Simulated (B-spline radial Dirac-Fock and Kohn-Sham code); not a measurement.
# Auger decay of the N1 hole in Fm³⁺

System: the Fm³⁺ ion in the configuration [Rn] 5f11, inside a Watson sphere of charge -3 and radius 2.4 Å (a model of the Madelung potential; inside it an electron's potential energy is raised by 18.0 eV).

Input of the calculation (task.json; shells as n, l, electrons):

```json
{"items": [{
  "Z": 100,
  "q": 3,
  "cfg": [[1, 0, 2], [2, 0, 2], [2, 1, 6], [3, 0, 2], [3, 1, 6], [3, 2, 10], [4, 0, 2], [4, 1, 6], [4, 2, 10], [4, 3, 14], [5, 0, 2], [5, 1, 6], [5, 2, 10], [5, 3, 11], [6, 0, 2], [6, 1, 6]],
  "A": 257,
  "rrms": 5.8852,
  "watson": [-3, 2.4],
  "do": ["binding", "quiet", "decay"],
  "holes": ["K", "L1", "L2", "L3", "M1", "M2", "M3", "M4", "M5", "N1", "N2", "N3", "N4", "N5", "N6", "N7"]
}]}
```

Run with: `python xray_run.py task.json out`

These are calculated numbers from a B-spline atomic structure program; the model is independent-particle radiative and Coulomb Auger rates from relativistic LDA hole-state orbitals, with Dirac-Fock energies. Kinetic energies are configuration averages from the vacuum level; the two-hole energies are estimated from single-hole states.

| transition | kinetic energy (eV) | width (meV) | share (%) |
| --- | --- | --- | --- |
| N1-N2O4 | 3.42 | 1550 | 9.6 |
| N1-N2O5 | 17.92 | 2210 | 13.6 |
| N1-N3O1 | 70.73 | 775 | 4.8 |
| N1-N3O2 | 154.7 | 970 | 6.0 |
| N1-N2O6 | 157.2 | 865 | 5.3 |
| N1-N2O7 | 159.5 | 945 | 5.8 |
| N1-N3O3 | 253.0 | 711 | 4.4 |
| N1-N3O4 | 378.1 | 588 | 3.6 |
| N1-N3O5 | 393.2 | 726 | 4.5 |
| N1-N7O1 | – | 531 | 3.3 |

A dash stands for an energy that rests on an unreliable hole state.

Coster-Kronig rates are the weakest part of this model and often come out 1.5 to 2.5 times too large. Channels within a few eV of threshold rest on estimated energies and may be closed in reality. The listed channels hold 61 % of the non-radiative rate. Summed by principal shells, of 16.2 eV in all: NNO 80.7 %, NNP 8.6 %, NNN 7.0 %, NOO 3.2 %, NOP 0.6 %.
